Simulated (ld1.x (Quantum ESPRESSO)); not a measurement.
What the settings do to the TM potential of americium

Base potential:

| Item | Value |
| --- | --- |
| Element | Am (Z = 95) |
| Generator | ld1.x (Quantum ESPRESSO) 7.5 |
| Type | norm-conserving Troullier–Martins (Kleinman–Bylander form) |
| Functional | PBE |
| Relativity | fully relativistic |
| Frozen core | [Xe] 4f14 5d10 5f7 |
| Valence charge | 10 |
| Reference configuration | 6s2 6p6 6d0 7s2 7p0 |
| Partial waves | 6s (bound): rc 2.50 bohr; 6p (bound): rc 2.80 bohr; 6d (bound, empty): rc 3.05 bohr |
| Local potential | the d channel |
| Core correction | none |

Open shells are filled in proportion to 2j + 1 (rel_dist='average').

Occupied shells without a wave of their own: 7s. They enter only through the test configuration that unscreens the potential.

All-electron outer shells of the reference configuration (PBE, scalar-relativistic, ld1.x):

```json
{"shell": "5d", "level (eV)": "-111.16", "outermost node (bohr)": "0.41", "outermost maximum (bohr)": "0.75"}
{"shell": "6s", "level (eV)": "-50.82", "outermost node (bohr)": "0.73", "outermost maximum (bohr)": "1.26"}
{"shell": "6p", "level (eV)": "-22.86", "outermost node (bohr)": "0.83", "outermost maximum (bohr)": "1.52"}
{"shell": "7s", "level (eV)": "-3.88", "outermost node (bohr)": "1.66", "outermost maximum (bohr)": "3.43"}
{"shell": "5f", "level (eV)": "-2.53", "outermost node (bohr)": "0.41", "outermost maximum (bohr)": "0.96"}
{"shell": "6d", "level (eV)": "-1.18", "outermost node (bohr)": "1.01", "outermost maximum (bohr)": "2.45"}
{"shell": "7p", "level (eV)": "-0.94", "outermost node (bohr)": "2.15", "outermost maximum (bohr)": "5.12"}
```

Cutoffs, loose and tight: the cutoffs (Ry, on a coarse ladder) from which the occupation-weighted sum of valence levels, in a spherical-Bessel basis at the reference potential, stays within 10 and 1 mRy of its value at 400 Ry. They do not see the model core or the augmentation charge, which bear on the density cutoff. Test errors are all-electron minus pseudo excitation energies from the reference, over the configurations 6s2 6p6 6d0 7s1 7p0; 6s2 6p6 6d0 7s0 7p0; 6s2 6p6 6d0 7s1.5 7p0; 6s2 6p6 6d0 7s1 7p1; 6s2 6p6 6d0 7s0 7p1; 6s2 6p6 6d1 7s0 7p0; 6s2 6p6 6d0 7s0 7p2. A dash means not determined; rows that change the core or the reference have their own tests.

Cutoffs are not given where the Bessel-basis levels miss the radial ones by over 6 mRy, ghosts where they miss by over 20 mRy; a channel whose overlap is not positive is not tested.

On the changes marked as counting shells twice: ld1.x takes every shell without a wave as core, so the model core holds the marked electrons as well and exchange and correlation see them twice. This cancels in the reference configuration, but the file is broken for other ones, and its errors say nothing about a proper core correction.

```tsv
change	outcome	cutoff, loose	cutoff, tight	bound ghosts	largest test error (meV)
base	generated, misses its reference levels by 1.09 eV	18 Ry	30 Ry	none	-4077
wave 6s (bound): rc 2.50 bohr becomes 6s (bound): rc 2.30 bohr	generated, misses its reference levels by 1.03 eV	18 Ry	40 Ry	none	-3922
type ultrasoft; waves now 6s (bound): rcut 2.15, rcutus 2.50 bohr; 7s (bound): rcut 2.15, rcutus 2.50 bohr; 6p (bound): rcut 2.45, rcutus 2.80 bohr; 7p (bound): rcut 2.45, rcutus 2.80 bohr; 6d (bound): rcut 2.65, rcutus 3.05 bohr; 6d channel at 0.5 Ry: rcut 2.65, rcutus 3.05 bohr; local potential all-electron potential smoothed inside 2.20 bohr (lloc = -1); augmentation PSQ, inside the norm-conserving radii	failed: chargeps: negative rho	–	–	–	–
core correction a·sin(br)/r model core inside 2.84 bohr (7s counted twice)	generated, misses its reference levels by 1.09 eV	18 Ry	30 Ry	none	-4631
local potential all-electron potential smoothed inside 2.35 bohr (lloc = -1)	generated	18 Ry	30 Ry	none	-184
core [Rn], valence charge 9; reference 5f7 6d0 7s1.75 7p0; waves now 7p (bound): rc 4.20 bohr; 6d (bound): rc 3.15 bohr; 5f (bound): rc 1.20 bohr; 7s (bound): rc 2.75 bohr; local potential the s channel; core correction Bessel-smoothed model core inside 0.80 bohr	generated	160 Ry	180 Ry	none	-580 over the solved tests; 2 of 7 tests not solved or not reliable
wave 6d (bound): rc 3.05 bohr becomes 6d (bound): rc 3.84 bohr	generated, misses its reference levels by 0.95 eV	18 Ry	30 Ry	none	-3571
wave 6p (bound): rc 2.80 bohr becomes 6p (bound): rc 3.48 bohr	generated, misses its reference levels by 1.09 eV	15 Ry	30 Ry	none	-4070
functional LDA (PZ)	generated, misses its reference levels by 1.09 eV	18 Ry	30 Ry	none	-4015
wave 6d (bound): rc 3.05 bohr becomes 6d (bound): rc 1.94 bohr	generated, misses its reference levels by 1.87 eV	–	–	not determined	-7432
type ultrasoft; waves now 6s (bound): rcut 2.15, rcutus 2.50 bohr; 7s (bound): rcut 2.15, rcutus 2.50 bohr; 6p (bound): rcut 2.45, rcutus 2.80 bohr; 7p (bound): rcut 2.45, rcutus 2.80 bohr; 6d (bound): rcut 2.65, rcutus 3.05 bohr; 6d channel at 0.4 Ry: rcut 2.65, rcutus 3.05 bohr; local potential all-electron potential smoothed inside 2.80 bohr (lloc = -2); augmentation PSQ, radius 1.80 bohr	failed: chargeps: negative rho	–	–	–	–
wave 6s (bound): rc 2.50 bohr becomes 6s (bound): rc 1.60 bohr	generated, misses its reference levels by 0.99 eV	55 Ry	100 Ry	none	-4035
```

Q: What comes out with this change to the base: all radii scaled by about 0.75 (s 1.88, p 2.12, d 2.30 bohr)?

A: outcome: generated, misses its reference levels by 0.34 eV; cutoff, loose: 45 Ry; cutoff, tight: 80 Ry; bound ghosts: none; largest test error (meV): -1346.

Cost: 13 timed runs behind this (2 unconverged or failed) lasted 0.36 to 4.5 s of wall time each (median 3 s), on one thread (processor not recorded).
